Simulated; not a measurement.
Dispersion coefficients C6 (hartree bohr^6) between ground-configuration atoms and ions, from the Casimir-Polder integral (3/pi) of alpha_A(iw) alpha_B(iw). All-electron calculation, scalar-relativistic Kohn-Sham, LDA (Slater exchange, VWN5 correlation), spin-polarised, spherical densities, finite nucleus; open shells are filled with parallel spins first; Fermi nuclear charge, rms radius of each element as measured or else 0.836 A^(1/3) + 0.57 fm. Program: a radial shooting solver on a logarithmic mesh with Libxc functionals. Response by self-consistent Sternheimer equations with the Hartree and adiabatic LDA kernel, the relativistic mass of each level held fixed and spin-orbit coupling left out.

\begin{tabular}{lrrrrrrr}
C6 & Cl & Cl+ & Cl2+ & Cl3+ & Cl4+ & Cl5+ & Cl6+ \\ \hline
Cl & 100.7 &  &  &  &  &  &  \\
Cl+ & 64.47 & 41.88 &  &  &  &  &  \\
Cl2+ & 44.95 & 29.41 & 20.73 &  &  &  &  \\
Cl3+ & 33.50 & 21.96 & 15.49 & 11.59 &  &  &  \\
Cl4+ & 25.72 & 16.83 & 11.87 & 8.875 & 6.799 &  &  \\
Cl5+ & 20.31 & 13.22 & 9.296 & 6.947 & 5.326 & 4.181 &  \\
Cl6+ & 12.22 & 7.905 & 5.545 & 4.142 & 3.179 & 2.502 & 1.504 \\
\end{tabular}

Static polarisabilities (bohr^3): Cl ([Ne] 3s2 3p5) 15.83, Cl+ ([Ne] 3s2 3p4) 8.837, Cl2+ ([Ne] 3s2 3p3) 5.833, Cl3+ ([Ne] 3s2 3p2) 4.300, Cl4+ ([Ne] 3s2 3p1) 3.349, Cl5+ ([Ne] 3s2) 2.751, Cl6+ ([Ne] 3s1) 1.759. The combination rule 2 Ca Cb / ((alpha_b/alpha_a) Ca + (alpha_a/alpha_b) Cb) gives 16.84 for Cl+-Cl4+, against 16.83 from the integral.

Run times: 7 timed runs behind this took 0.28 to 3 s of wall time each (median 0.37 s), on one thread (processor not recorded).
